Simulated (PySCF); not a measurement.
H$_{6}$BP, charge -1, doublet, geometry from GFN2-xTB (a state made from the parent by changing its charge; the spin is typed, not shown lowest) (in this run its highest filled SCF level lies above zero, so its values depend strongly on the basis, on diffuse functions most of all), atoms displaced at random by about 0.03 Å a coordinate; TPSS/def2-SVP, gradient run with PySCF.

The PySCF input:
```python
from pyscf import gto, scf, dft

mol = gto.Mole()
mol.atom = '''
    B     0.347141    1.098888    0.755067
    H     1.445718    0.996543    1.094321
    H     0.228218    2.005761   -0.062293
    H    -0.430308    1.120170    1.700556
    P    -0.092741   -0.490543   -0.260789
    H     0.264591   -0.114703   -1.773195
    H    -1.424408   -0.310843   -0.661201
    H    -0.600973   -1.487456    0.792344
'''
mol.basis = 'def2-svp'
mol.charge = -1
mol.spin = 1
mol.verbose = 4
mol.build()

mf = dft.UKS(mol)
mf.xc = 'tpss'
mf.grids.level = 5
mf.kernel()
g = mf.nuc_grad_method()
g.grid_response = True
grad = g.kernel()
```

It wrote (shortened):

```
PySCF version 2.14.0

[INPUT] verbose = 4
[INPUT] num. atoms = 8
[INPUT] num. electrons = 27
[INPUT] charge = -1
[INPUT] spin (= nelec alpha-beta = 2S) = 1
[INPUT] symmetry False subgroup None
[INPUT] Mole.unit = angstrom
[INPUT] Symbol           X                Y                Z      unit          X                Y                Z       unit  Magmom
[INPUT]  1 B      0.347141000000   1.098888000000   0.755067000000 AA    0.656001416608   2.076597361571   1.426869835697 Bohr   0.0
[INPUT]  2 H      1.445718000000   0.996543000000   1.094321000000 AA    2.732011073354   1.883193341352   2.067966982360 Bohr   0.0
[INPUT]  3 H      0.228218000000   2.005761000000  -0.062293000000 AA    0.431269516696   3.790338961334  -0.117716709478 Bohr   0.0
[INPUT]  4 H     -0.430308000000   1.120170000000   1.700556000000 AA   -0.813164269209   2.116814512954   3.213585099486 Bohr   0.0
[INPUT]  5 P     -0.092741000000  -0.490543000000  -0.260789000000 AA   -0.175255090518  -0.926991922323  -0.492819786299 Bohr   0.0
[INPUT]  6 H      0.264591000000  -0.114703000000  -1.773195000000 AA    0.500004525025  -0.216757255666  -3.350852915448 Bohr   0.0
[INPUT]  7 H     -1.424408000000  -0.310843000000  -0.661201000000 AA   -2.691741009639  -0.587408137738  -1.249488803289 Bohr   0.0
[INPUT]  8 H     -0.600973000000  -1.487456000000   0.792344000000 AA   -1.135674378258  -2.810884462341   1.497313156442 Bohr   0.0

nuclear repulsion = 58.1538919782596
number of shells = 32
number of NR pGTOs = 102
number of NR cGTOs = 62
basis = def2-svp
ecp = {}

******** <class 'pyscf.dft.uks.UKS'> ********
method = UKS
initial guess = minao
damping factor = 0
level_shift factor = 0
DIIS = <class 'pyscf.scf.diis.CDIIS'>
diis_start_cycle = 1
diis_space = 8
diis_damp = 0
SCF conv_tol = 1e-09
SCF conv_tol_grad = None
SCF max_cycles = 50
direct_scf = True
direct_scf_tol = 1e-13
number electrons alpha = 14  beta = 13
XC library pyscf.dft.libxc version 7.1.2
    S. Lehtola, C. Steigemann, M. J. T. Oliveira, and M. A. L. Marques,  SoftwareX 7, 1–5 (2018)
XC functionals = tpss
    J. Tao, J. P. Perdew, V. N. Staroverov, and G. E. Scuseria,  Phys. Rev. Lett. 91, 146401 (2003)
    J. P. Perdew, J. Tao, V. N. Staroverov, and G. E. Scuseria,  J. Chem. Phys. 120, 6898 (2004)
    J. Tao, J. P. Perdew, V. N. Staroverov, and G. E. Scuseria,  Phys. Rev. Lett. 91, 146401 (2003)
    J. P. Perdew, J. Tao, V. N. Staroverov, and G. E. Scuseria,  J. Chem. Phys. 120, 6898 (2004)
radial grids:
    Treutler-Ahlrichs [JCP 102, 346 (1995); DOI:10.1063/1.469408] (M4) radial grids

becke partition: Becke, JCP 88, 2547 (1988); DOI:10.1063/1.454033
pruning grids: <function nwchem_prune>
grids dens level: 5
symmetrized grids: False
atomic radii adjust function: <function treutler_atomic_radii_adjust>
small_rho_cutoff = 0
Set gradient conv threshold to 3.16228e-05
tot grids = 227992
init E= -369.417339445469

cycle= 1 E= -369.581547709739  delta_E= -0.164  |g|= 0.309  |ddm|= 2.07
cycle= 2 E= -369.543976967623  delta_E= 0.0376  |g|= 0.387  |ddm|=  1.5
cycle= 3 E= -369.665742689404  delta_E= -0.122  |g|= 0.0223  |ddm|= 0.713
cycle= 4 E= -369.666107044338  delta_E= -0.000364  |g|= 0.00991  |ddm|= 0.085
cycle= 5 E= -369.666188739827  delta_E= -8.17e-05  |g|= 0.00237  |ddm|= 0.0304
cycle= 6 E= -369.666193477359  delta_E= -4.74e-06  |g|= 0.00114  |ddm|= 0.00816
cycle= 7 E= -369.666194642641  delta_E= -1.17e-06  |g|= 0.000354  |ddm|= 0.00339
cycle= 8 E= -369.666194741403  delta_E= -9.88e-08  |g|= 0.000118  |ddm|= 0.00124
cycle= 9 E= -369.666194754287  delta_E= -1.29e-08  |g|= 3.16e-05  |ddm|= 0.000379
cycle= 10 E= -369.666194755224  delta_E= -9.36e-10  |g|= 9.18e-06  |ddm|= 0.000122
Extra cycle  E= -369.66619475524  delta_E= -1.69e-11  |g|= 8.31e-06  |ddm|= 4.99e-05
converged SCF energy = -369.66619475524  <S^2> = 0.75778822  2S+1 = 2.0077731

******** <class 'pyscf.grad.uks.Gradients'> for <class 'pyscf.dft.uks.UKS'> ********
unit = Eh/Bohr
grid_response = True
--------------- UKS gradients ---------------
         x                y                z
0 B     0.0272637605    -0.0082967021     0.0084067429
1 H    -0.0368940511     0.0028224286    -0.0129296067
2 H     0.0021548220    -0.0063646893    -0.0018639635
3 H     0.0025964690    -0.0047013194    -0.0031131035
4 P    -0.0022453729     0.0154941690     0.0135876153
5 H    -0.0053466520    -0.0012665932     0.0000311703
6 H     0.0135955379    -0.0011871981     0.0020449460
7 H    -0.0011245133     0.0034999045    -0.0061638008
----------------------------------------------
```
